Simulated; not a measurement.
A set of 12 reactions (ligand exchange), with CCSD(T)/CBS values in kJ/mol:

```tsv
reaction	ΔE
`CNB(C)[SiH3]` + `O[Si](O)(O)F` → `O[Si](O)(F)O[SiH3]` + `CBNC`	-123.7
`C[N]([GeH3])BF` + NH₃ → `[NH2][GeH3]` + `CNBF`	8.0
`COC([SiH3])=S` + `[OH][AlH][CH2]F` → `F[CH2][AlH][O][SiH3]` + `COC=S`	-120.2
`C[SiH2][SiH2]Cl` + `CCO` → `CCO[SiH2]Cl` + `C[SiH3]`	-109.2
`CO[Si](N)([SiH3])Cl` + `C=C=C(N)F` → `C=C=C(F)N[SiH3]` + `CO[SiH](N)Cl`	-52.5
`C[N]([GeH3])BF` + `FCS` → `FBSCF` + `C[NH][GeH3]`	68.7
`CCC[S][AlH2]` + `C=C(F)[SiH2]O` → `C=C(F)[SiH2][O][AlH2]` + `CCCS`	-69.4
`[BH2][GaH][SiH3]` + NH₃ → `[NH2][GaH][SiH3]` + BH₃	-62.1
`[F][Hf]([Cl])([Cl])[Cl]` + H₂Se → `[Cl][Hf]([Cl])([Cl])[SeH]` + H–F	70.6
`[OH][In]([Cl])[O][SiH3]` + `OB(Cl)Cl` → `[SiH3]OB(Cl)Cl` + `[OH][In]([OH])[Cl]`	11.2
`CO[SiH2]S[SiH2]O` + `OCO` → `OCO[SiH2]O` + `CO[SiH2]S`	-20.7
`[BH2][InH][F]` + `FC([SiH3])S` → `BSC(F)[SiH3]` + `[F][InH2]`	-101.1
```

Program: an electronic-structure code. Geometries: PBE0-D4/def2-TZVP. ΔE: electronic, gas phase. CBS: MP2 limit from def2 TZ/QZ plus the TZ coupled-cluster correction, frozen cores. This one scheme is used for every species. DFT in def2-TZVPP. B3LYP here is the variant with VWN-RPA as its local correlation; programs differ in this. Elements past krypton have def2 core potentials. For Ga, Ge, Hf, In, Se outer-core shells are correlated without core-valence functions, which leaves a few kJ/mol of doubt a bond. Scalar relativity is left out up to krypton. One conformer a species, not always the lowest. Close contacts that the SMILES don't draw, and that count in the energies: Al···F 2.08 Å in `C=C(F)[SiH2][O][AlH2]`.

Give the mean, mean absolute and largest difference (level minus CCSD(T)/CBS, kJ/mol) for: r2SCAN-D4, PBE0-D4, B3LYP-D4, ωB97X-V, ωB97M-V, B2PLYP, PBE, r2SCAN, PBE0, B3LYP, MP2/def2-TZVPP, CCSD/def2-TZVPP, CCSD(T)/def2-TZVPP, SCS-MP2/def2-QZVPP. (An estimate is asked.)

Computed: 
```
             level  mean  mean absolute  largest
         r2SCAN-D4   2.3            5.8     16.6
           PBE0-D4   6.6            9.7     17.3
          B3LYP-D4   0.5            3.7     16.2
           ωB97X-V   1.3            3.8     23.6
           ωB97M-V   0.1            3.3     17.7
            B2PLYP  -2.4            5.1     15.1
               PBE   9.5           14.4     23.9
            r2SCAN   2.1            5.7     18.1
              PBE0   6.0            9.6     16.5
             B3LYP  -0.6            6.9     25.5
    MP2/def2-TZVPP  -3.3            4.2     -8.9
   CCSD/def2-TZVPP  -1.4            4.1     -9.3
CCSD(T)/def2-TZVPP  -0.3            1.8      4.0
SCS-MP2/def2-QZVPP  -4.8            5.5    -12.1
```

The largest T1 diagnostic in the set is 0.017, for `COC([SiH3])=S` (customary mark 0.02).

CCSD(T)/CBS is a level of theory with its own doubt, and the functionals carry their triple-zeta basis error, so these figures describe this set and don't rank the functionals.

Wall-clock times of runs on species here (2 to 15 atoms): PBE0-D4/def2-TZVPP single point (46 runs), 0.15 to 8.5 s each on 2 to 4 threads, plus one NVIDIA H100 GPU for 2 of the runs; r2SCAN-D4/def2-TZVPP single point (46 runs), 0.5 to 10 s each on 2 to 4 threads, plus one NVIDIA H100 GPU for 2 of the runs; B97M-V/def2-TZVPP single point (35 runs), 0.45 to 19 s each on 2 to 4 threads; wB97M-V/def2-TZVPP single point (46 runs), 0.55 to 27 s each on 2 to 4 threads, plus one NVIDIA H100 GPU for 2 of the runs; PBE0-D4/def2-TZVP relaxation (46 runs), 0.76 s to 3.8 min each on 2 to 4 threads, plus one NVIDIA H100 GPU for 3 of the runs; PBE0-D4/def2-TZVP vibrational analysis (35 runs), 1.2 s to 7.8 min each on 2 to 4 threads, plus one NVIDIA H100 GPU for one of the runs. They ran on various AMD EPYC, Arm Neoverse and Intel Xeon processors (where recorded). Some hosts and some GPUs were shared, so the times are rough. The program was a development build.
